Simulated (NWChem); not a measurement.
System: C$_{4}$H$_{4}$O$_{2}$; SMILES C=C=C1OCO1

Input file for NWChem:

```
start job
memory heap 200 mb stack 900 mb global 1100 mb
geometry units angstroms noautoz
  C      0.000000     0.000000     2.648896
  C      0.000000     0.000000     1.340032
  C      0.000000     0.000000     0.037883
  O      0.000000     1.029162    -0.897161
  C      0.000000     0.000000    -1.895283
  O      0.000000    -1.029162    -0.897161
  H      0.923630     0.000000     3.231422
  H     -0.923630     0.000000     3.231422
  H     -0.909243     0.000000    -2.507007
  H      0.909243     0.000000    -2.507007
end
basis spherical
  * library 6-31g*
end
dft
  xc scan
  grid coarse
  iterations 150
  mulliken
end
task dft gradient
```

Excerpt of the output:

```
             Northwest Computational Chemistry Package (NWChem) 7.3.0
             --------------------------------------------------------

 C2V symmetry detected

                             Geometry "geometry" -> ""
                             -------------------------

 Output coordinates in angstroms (scale by  1.889725989 to convert to a.u.)

  No.       Tag          Charge          X              Y              Z
 ---- ---------------- ---------- -------------- -------------- --------------
    1 C                    6.0000     0.00000000     0.00000000     2.65154550
    2 C                    6.0000     0.00000000     0.00000000     1.34268150
    3 C                    6.0000     0.00000000     0.00000000     0.04053250
    4 O                    8.0000     0.00000000     1.02916200    -0.89451150
    5 C                    6.0000     0.00000000     0.00000000    -1.89263350
    6 O                    8.0000     0.00000000    -1.02916200    -0.89451150
    7 H                    1.0000     0.92363000     0.00000000     3.23407150
    8 H                    1.0000    -0.92363000     0.00000000     3.23407150
    9 H                    1.0000    -0.90924300     0.00000000    -2.50435750
   10 H                    1.0000     0.90924300     0.00000000    -2.50435750

 Effective nuclear repulsion energy (a.u.)     214.9804965938

      Symmetry information
      --------------------

 Group name             C2v
 Group number             16
 Group order               4
 No. of unique centers     7

                                 NWChem DFT Module
                                 -----------------

 Summary of "ao basis" -> "ao basis" (spherical)
 ------------------------------------------------------------------------------
       Tag                 Description            Shells   Functions and Types
 ---------------- ------------------------------  ------  ---------------------
 C                           6-31g*                  6       14   3s2p1d
 O                           6-31g*                  6       14   3s2p1d
 H                           6-31g*                  2        2   2s

      Symmetry analysis of basis
      --------------------------

        a1         42
        a2          8
        b1         20
        b2         22

            General Information
            -------------------
          SCF calculation type: DFT
          Wavefunction type:  closed shell.
          No. of atoms     :    10
          No. of electrons :    44
           Alpha electrons :    22
            Beta electrons :    22
          Charge           :     0
          Spin multiplicity:     1
          Use of symmetry is: on ; symmetry adaption is: on
          Maximum number of iterations: 150
          AO basis - number of functions:    92
                     number of shells:    44
          Convergence on energy requested:  1.00D-06
          Convergence on density requested:  1.00D-05
          Convergence on gradient requested:  5.00D-04

              XC Information
              --------------
                         SCAN Method XC Functional
                  SCAN metaGGA Exchange Functional  1.000
                        SCAN Correlation Potential  1.000

             Grid Information
             ----------------
          Grid used for XC integration:  coarse
          Radial quadrature: Mura-Knowles
          Angular quadrature: Lebedev.
          Tag              B.-S. Rad. Rad. Pts. Rad. Cut. Ang. Pts.
          ---              ---------- --------- --------- ---------
          C                   0.70       35          12.0       302
          O                   0.60       35          11.0       302
          H                   0.35       35          13.0       302
          Grid pruning is: on
          Number of quadrature shells:   245
          Spatial weights used:  Erf1

      Superposition of Atomic Density Guess
      -------------------------------------

 Sum of atomic energies:        -302.14265121

      Non-variational initial energy
      ------------------------------

 Total energy =    -305.379043
 1-e energy   =    -837.311865
 2-e energy   =     316.952325
 HOMO         =      -0.206750
 LUMO         =      -0.020587

      Symmetry analysis of molecular orbitals - initial
      -------------------------------------------------

  Numbering of irreducible representations:

     1 a1          2 a2          3 b1          4 b2

  Orbital symmetries:

     1 a1          2 b2          3 a1          4 a1          5 a1
     6 a1          7 a1          8 b2          9 a1         10 a1
    11 a1         12 a1         13 b2         14 b1         15 a1
    16 b1         17 a1         18 b2         19 a2         20 b1
    21 b2         22 b1         23 b2         24 b1         25 b2
    26 a1         27 a1         28 a1         29 a1         30 b1
    31 b1         32 a1

     ---------------------------------------------
      Total Density - Mulliken Population Analysis
     ---------------------------------------------

    Atom       Charge   Shell Charges
 -----------   ------   -------------------------------------------------------
    1 C    6     6.48   2.00  0.73  1.90  0.63  1.19  0.04
    2 C    6     6.09   2.00  0.74  2.02  0.51  0.80  0.03
    3 C    6     5.22   2.00  0.65  1.52  0.42  0.52  0.10
    4 O    8     8.71   2.00  0.93  2.98  0.95  1.83  0.02
    5 C    6     5.55   2.00  0.68  1.57  0.54  0.68  0.08
    6 O    8     8.71   2.00  0.93  2.98  0.95  1.83  0.02
    7 H    1     0.78   0.47  0.31
    8 H    1     0.78   0.47  0.31
    9 H    1     0.84   0.49  0.34
   10 H    1     0.84   0.49  0.34

   convergence    iter        energy       DeltaE   RMS-Dens  Diis-err
 ---------------- ----- ----------------- --------- --------- ---------
 d= 0,ls=0.0,diis     1   -304.9183220561 -5.20D+02  1.77D-02  1.13D+00
 d= 0,ls=0.0,diis     2   -304.7720875086  1.46D-01  1.08D-02  2.60D+00
 d= 0,ls=0.0,diis     3   -305.0390572046 -2.67D-01  3.30D-03  5.65D-02
 d= 0,ls=0.0,diis     4   -305.0402972850 -1.24D-03  1.87D-03  4.42D-02
 d= 0,ls=0.0,diis     5   -305.0462738811 -5.98D-03  4.77D-04  2.84D-03
  Resetting Diis
 d= 0,ls=0.0,diis     6   -305.0465879900 -3.14D-04  1.79D-04  1.24D-04
 d= 0,ls=0.0,diis     7   -305.0466047229 -1.67D-05  1.15D-04  2.88D-05
 d= 0,ls=0.0,diis     8   -305.0465910289  1.37D-05  8.53D-05  1.38D-04
 d= 0,ls=0.0,diis     9   -305.0466081963 -1.72D-05  6.36D-06  5.10D-07
 d= 0,ls=0.0,diis    10   -305.0466082550 -5.87D-08  2.21D-06  2.72D-08

         Total DFT energy =     -305.046608254979
      One electron energy =     -840.186361097948
           Coulomb energy =      360.378758191579
    Exchange-Corr. energy =      -40.219501942377
 Nuclear repulsion energy =      214.980496593768

 Numeric. integr. density =       43.999988906288

                  Occupations of the irreducible representations
                  ----------------------------------------------

                     irrep           alpha         beta
                     --------     --------     --------
                     a1               12.0         12.0
                     a2                1.0          1.0
                     b1                4.0          4.0
                     b2                5.0          5.0

                       DFT Final Molecular Orbital Analysis
                       ------------------------------------

 Vector   20  Occ=2.000000D+00  E=-2.894206D-01  Symmetry=a2
              MO Center= -4.6D-16, -3.0D-15, -8.9D-01, r^2= 1.6D+00
   Bfn.  Coefficient  Atom+Function         Bfn.  Coefficient  Atom+Function
  ----- ------------  ---------------      ----- ------------  ---------------
    45      0.470913   4 O  px               73     -0.470913   6 O  px
    49      0.352537   4 O  px               77     -0.352537   6 O  px
    38      0.028459   3 C  d -2             66      0.028279   5 C  d -2

 Vector   21  Occ=2.000000D+00  E=-2.602307D-01  Symmetry=b2
              MO Center= -2.2D-16,  1.6D-16,  1.8D+00, r^2= 2.0D+00
   Bfn.  Coefficient  Atom+Function         Bfn.  Coefficient  Atom+Function
  ----- ------------  ---------------      ----- ------------  ---------------
     4      0.395807   1 C  py               18      0.389424   2 C  py
     8      0.282862   1 C  py               22      0.229619   2 C  py
    46      0.106383   4 O  py               74      0.106383   6 O  py
    50      0.084782   4 O  py               78      0.084782   6 O  py
    47     -0.081326   4 O  pz               75      0.081326   6 O  pz

[...]

                         DFT ENERGY GRADIENTS

    atom               coordinates                        gradient
                 x          y          z           x          y          z
   1 C       0.000000   0.000000   5.010694    0.000000   0.000000   0.000218
   2 C       0.000000   0.000000   2.537300    0.000000   0.000000   0.000572
   3 C       0.000000   0.000000   0.076595    0.000000   0.000000   0.008777
   4 O       0.000000   1.944834  -1.690382    0.000000   0.002869  -0.000473
   5 C       0.000000   0.000000  -3.576559    0.000000   0.000000  -0.007382
   6 O       0.000000  -1.944834  -1.690382    0.000000  -0.002869  -0.000473
   7 H       1.745408   0.000000   6.111509   -0.000575   0.000000  -0.000464
   8 H      -1.745408   0.000000   6.111509    0.000575   0.000000  -0.000464
   9 H      -1.718220   0.000000  -4.732549    0.001002   0.000000  -0.000156
  10 H       1.718220   0.000000  -4.732549   -0.001002   0.000000  -0.000156
```

Level: SCAN/6-31G* (spherical d). Coordinates come from a B3LYP/6-31G* (spherical d) optimisation.
